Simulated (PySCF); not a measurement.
**Inner-shell spinors of the heavy atoms in `[CH3][Cd][CH3]`, C2H6Cd**

Bonds: Cd1-C2 2.213 Å, Cd1-C6 2.212 Å. C2 carries H3, H4, H5; C6 carries H7, H8, H9.

Calculated values (PySCF integrals, density fitting): core levels, PBE0/pcSseg-1 (x2c-TZVPall-2c with s functions decontracted on Cd), IEF-PCM water, finite nuclei, GFN2-xTB geometry. The geometry comes from tight binding, so the shape of the complex may be an artefact.

Spinor energies are not binding energies: they lack relaxation and carry the functional's self-interaction error, while the splittings of deep shells compare well with spectra.

List the spinor energies −ε of Cd1 between 25 eV and 9 keV with their spin–orbit splittings (spin–orbit X2C-1e with SNSO screening).

## Answers


| shell | −ε (eV) | splitting (eV) |
| --- | --- | --- |
| 2s | 3966.8 |  |
| 2p1/2 | 3689.9 | 192.09 |
| 2p3/2 | 3497.8 |  |
| 3s | 749.0 |  |
| 3p1/2 | 637.9 | 34.70 |
| 3p3/2 | 603.2 |  |
| 3d3/2 | 406.9 | 6.93 |
| 3d5/2 | 399.9 |  |
| 4s | 111.73 |  |
| 4p1/2 | 75.59 | 5.91 |
| 4p3/2 | 69.67 |  |

Time and hardware: the PySCF run behind this (9 atoms in its input) took 53 s of wall time on one thread of Arm Neoverse V2, with a peak memory of 1.1 GiB. The host was shared, so the time is rough.
